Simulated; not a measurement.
Reaction (formal exchange of groups at the Si–N bond): `[SiH3]N1[SiH2]P1` + `FC1O[SiH2]1` → `F[C@H]1O[Si@H]1[SiH3]` + `N1[SiH2]P1`

Gas-phase electronic energies from the program, PBE0-D4/def2-TZVP geometries. CCSD(T)/CBS is the MP2 limit (def2-TZVPP, def2-QZVPP) plus CCSD(T) − MP2 in def2-TZVPP, frozen cores. Functionals use def2-TZVPP.

```json
{"level": "ωB97X-V", "ΔE (eV)": "0.67"}
{"level": "SCS-MP2/def2-TZVPP", "ΔE (eV)": "0.84"}
```

Task: What does CCSD(T)/CBS give? (Best estimate.)

Result: The calculation gave: +0.70 eV. The listed levels differ from it by -0.03, 0.14 eV.

Largest T1 diagnostic among the species: 0.016.

The D4 term adds +0.05 eV with B3LYP and +0.02 eV with PBE0; it sums over pairs of atoms, weighted by their polarisabilities, and B3LYP, whose exchange is more repulsive, gets the larger term. From PBE to PBE0 (25 % exact exchange), in def2-TZVPP and without D4, ΔE moves by +0.09 eV.

B3LYP here is the variant with VWN-RPA as its local correlation; programs differ in this.

CCSD(T)/CBS has its own doubt, a few kJ/mol and more with outer-core shells, so smaller differences from it don't rank the levels.

Wall-clock times of runs on species here (7 to 10 atoms): PBE0-D4/def2-TZVPP single point (4 runs), 2.1 to 4.5 s each; CCSD(T)/def2-TZVPP single point (4 runs), 20 s to 3.6 min each. They ran on 2 to 4 threads of various Arm Neoverse and Intel Xeon processors. The hosts were shared with other jobs. The program was a development build.
